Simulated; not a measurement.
Species: the niobium ion Nb5+. Configuration: [Kr].

Calculated with a radial shooting solver on a logarithmic mesh with Libxc functionals: scalar-relativistic Kohn-Sham, LB94 model potential, spin-unpolarised, spherical densities, finite nucleus; Fermi nuclear charge, rms radius 4.324 fm.

Energy parts (hartree):
part                   energy
kinetic            3942.28923
electron-nucleus  -9123.29670
Hartree            1483.29516
(The LB94 potential has no energy functional, so no total or exchange-correlation energy is given.)

Orbitals (lengths in bohr, moments of r in powers of bohr; r(90%) holds 90 % of the orbital's charge):
orbital  occ.  eigenvalue (hartree)     <r^2>   <1/r>  r(90%)
1s          2             -697.9061  0.001750   42.44  0.0645
2s          2             -100.3733   0.02927   9.540   0.243
2p          6             -90.06809   0.02301   9.303   0.223
3s          2             -19.06401    0.2249   3.241   0.655
3p          6             -15.68462    0.2305   3.090   0.673
3d         10             -10.14856    0.2227   2.871   0.688
4s          2              -4.69462     1.419   1.219    1.63
4p          6              -3.77159     1.717   1.094    1.80
4d          0              -2.43454     2.668  0.8558    2.28
5s          0              -1.98733     6.274  0.5688    3.34
5p          0              -1.68973     7.666  0.5183    3.70
4f          0              -1.33532     6.112  0.5101    3.48

The highest occupied level is 4p at -102.63 eV. The density falls to 0.001 e/bohr^3 at r = 2.73 bohr. The electron density at the nucleus is 8.407e+04 e/bohr^3 (large components only).

The calculation behind this took 6.1 s on one thread (processor not recorded).
